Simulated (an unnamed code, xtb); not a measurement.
One start relaxed at several levels (xtb for GFN2-xTB, else the unnamed code in def2-TZVP; the unnamed code runs restricted): TiHCl3, start shape: trigonal monopyramidal, Cl at the apex.

```xyz
5

Ti    -0.0416    -0.4186    -0.3472
Cl     0.7717     1.3055     1.4675
Cl    -0.1805     1.5177    -2.1244
Cl    -2.1366    -0.9940     1.1385
H      1.5869    -1.4106    -0.1345
```
Charge 0, spin multiplicity 1.

Bonds are judged by distance (1.2 times the sum of covalent radii, 1.32 for bridging hydrogen, 1.5 where pieces are held stiffly; atoms across a flat four-ring of two O, N, S or halogen bridges, and doubly bridged s-block atoms, are not joined).

```json
[
 {"level": "GFN2-xTB", "first stationary point": "minimum", "lowering from it (kcal/mol)": "0.0", "final structure": "same bonds, tetrahedral", "point group": "C3v", "Cl–Ti bonds (Å)": "2.133", "Ti–H bonds (Å)": "1.586", "lowest mode (cm⁻¹)": "119", "rough cost (core-s, shared machine)": "-"},
 {"level": "PBE", "first stationary point": "minimum", "lowering from it (kcal/mol)": "0.0", "final structure": "same bonds, four-coordinate with largest angles of 115° and 115°", "point group": "C3v", "Cl–Ti bonds (Å)": "2.178", "Ti–H bonds (Å)": "1.685", "lowest mode (cm⁻¹)": "108", "rough cost (core-s, shared machine)": "40"},
 {"level": "PBE0", "first stationary point": "minimum", "lowering from it (kcal/mol)": "0.0", "final structure": "same bonds, four-coordinate with largest angles of 116° and 116°", "point group": "C3v", "Cl–Ti bonds (Å)": "2.163", "Ti–H bonds (Å)": "1.660", "lowest mode (cm⁻¹)": "110", "rough cost (core-s, shared machine)": "80"}
]
```
